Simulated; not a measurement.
The gradient vanishes at this geometry of CH4BN (point group C3v).

```xyz
7

B      0.5491     0.0189    -0.0150
C     -0.9880    -0.0339     0.0269
N      1.7959     0.0618    -0.0489
H     -1.3972     0.8067     0.6057
H     -1.3394    -0.9657     0.4931
H     -1.4135     0.0165    -0.9857
H      2.7932     0.0958    -0.0761
```
Charge 0, spin multiplicity 1.

### Question
A frequency calculation with PBE/def2-TZVP, restricted follows. What does it show?

### Answer
Minimum. Vibrational wavenumbers (cm⁻¹): 303, 303, 368, 368, 815, 876 (the lowest ones).
